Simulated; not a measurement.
Consider the germylene loss: `CC[N]([GeH3])[SiH2]Cl` → `CCN[SiH2]Cl` + `[GeH2]`.

Computed with an electronic-structure code on PBE0-D4/def2-TZVP structures; ΔE is electronic, products minus reactants. CCSD(T)/CBS adds triple-zeta CCSD(T) − MP2 to the extrapolated MP2 energy (def2 sets, frozen cores). Functionals use def2-TZVPP. B3LYP here is the variant with VWN-RPA as its local correlation; programs differ in this. For Ge outer-core shells are correlated without core-valence functions, which leaves a few kJ/mol of doubt a bond. Scalar relativity is left out up to krypton. One conformer a species, not always the lowest.

Question: Is it downhill or uphill in electronic energy at CCSD(T)/CBS, and by how much? (An estimate is asked.)

Answer: The calculation gave: Uphill: ΔE = +180.4 kJ/mol.

Question: What do these levels give: PBE-D4, revPBE-D4, BHLYP-D4, ωB97X-V, ωB97M-V, PBE, B3LYP, r2SCANh, LC-ωPBE, MP2/def2-SVP, CCSD/def2-SVP, MP2/def2-TZVPP? (Estimate.)

Answer: the program gave: PBE-D4 168.7, revPBE-D4 164.4, BHLYP-D4 172.5, ωB97X-V 181.1, ωB97M-V 166.6, PBE 154.5, B3LYP 137.0, r2SCANh 181.8, LC-ωPBE 183.2, MP2/def2-SVP 198.5, CCSD/def2-SVP 171.0, MP2/def2-TZVPP 205.8 kJ/mol.

Largest T1 diagnostic among the species: 0.012.

From BLYP to BHLYP (50 % exact exchange), in def2-TZVPP and without D4, ΔE moves by +31.5 kJ/mol. In def2-TZVPP, CCSD(T) changes the Hartree–Fock value by +44.8 kJ/mol (the triples alone add +7.6 kJ/mol) and MP2 changes it by +64.2 kJ/mol. At CCSD(T), def2-SVP lies −3.1 kJ/mol from the extrapolated value and def2-TZVPP +6.0 kJ/mol.

Wall-clock times of runs on species here (3 to 16 atoms): PBE-D4/def2-TZVPP single point (3 runs), 0.6 to 2.6 s each on 2 to 4 threads, plus one NVIDIA H100 GPU for one of the runs; PBE0-D4/def2-TZVP vibrational analysis (3 runs), 3 s to 3 min each on 2 to 4 threads, plus one NVIDIA H100 GPU for one of the runs. The processor was Intel Xeon at 2.8 GHz (where recorded). Some hosts and some GPUs were shared, so the times are rough. The program was a development build.
